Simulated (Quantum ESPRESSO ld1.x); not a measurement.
The numbers below are computed, except where a source is named.
Species: the thorium ion Th+. Configuration: [Rn] 6d1 7s2.

Level of theory: Dirac Kohn-Sham, revPBE, spin-unpolarised, spherical densities, point nucleus; open shells are shared between the two j in proportion to 2j + 1 (ld1.x of Quantum ESPRESSO 7.5).

Energy parts (eV):
part                    energy
total                  -722103
kinetic                 875953
electron-nucleus      -1855069
Hartree                 269525
exchange-correlation    -12512

Orbitals (lengths in bohr, moments of r in powers of bohr; r(90%) holds 90 % of the orbital's charge):
orbital  occ.  eigenvalue (eV)  r(90%)   <1/r>       <r^4>
1s1/2       2      -109826.772  0.0260   118.3   2.195e-07
2s1/2       2       -20348.445  0.0923   29.76  0.00003014
2p1/2       2       -19601.647  0.0801   29.64  0.00001738
2p3/2       4       -16166.925  0.0933   22.21  0.00003172
3s1/2       2        -5104.218   0.224   10.84    0.001074
3p1/2       2        -4766.349   0.216   10.74   0.0009162
3p3/2       4        -3979.602   0.241   8.775    0.001421
3d3/2       4        -3442.764   0.216   8.678   0.0009057
3d5/2       6        -3281.428   0.223   8.274    0.001028
4s1/2       2        -1288.691   0.475   4.639     0.02212
4p1/2       2        -1137.762   0.479   4.525     0.02270
4p3/2       4         -935.017   0.529   3.851     0.03396
4d3/2       4         -694.080   0.540   3.667     0.03627
4d5/2       6         -656.603   0.556   3.526     0.04061
4f5/2       6         -340.625   0.572   3.248     0.04570
4f7/2       8         -331.071   0.580   3.195     0.04832
5s1/2       2         -289.397   0.986   2.037      0.4168
5p1/2       2         -232.049    1.04   1.923      0.5092
5p3/2       4         -185.644    1.15   1.677      0.7679
5d3/2       4         -101.952    1.33   1.453       1.362
5d5/2       6          -95.122    1.37   1.401       1.541
6s1/2       2          -53.008    2.17  0.8659       9.819
6p1/2       2          -36.435    2.45  0.7682       15.80
6p3/2       4          -28.492    2.77  0.6696       25.65
6d3/2     0.4           -9.833    4.19  0.4579       132.1
6d5/2     0.6           -9.201    4.36  0.4386       155.5
7s1/2       2          -10.025    5.31  0.3395       346.2

The highest occupied level is 6d5/2 at -9.201 eV. Summed over all electrons, <r^2> = 89.29 bohr^2, which gives a Langevin (diamagnetic) susceptibility term of -70.7 x 10^-6 cm^3/mol. The density falls to 0.001 e/bohr^3 at r = 5.10 bohr. For comparison, the ionisation energy in NIST's Atomic Spectra Database is 12.1 eV (measured). In exact Kohn-Sham theory the highest level is minus the ionisation energy, but local and semilocal functionals leave it too shallow, through self-interaction and a potential that decays too fast; potentials with the right tail come closer.

Run on one thread of a shared host, so times are rough (Intel(R) Xeon(R) Processor @ 2.60GHz): 0.79 s of CPU time, 0.84 s wall, 29 iterations on 2139 mesh points.

Beside tabulated values, note that spin-unpolarised runs miss the spin-polarisation part of the exchange energy of open shells.
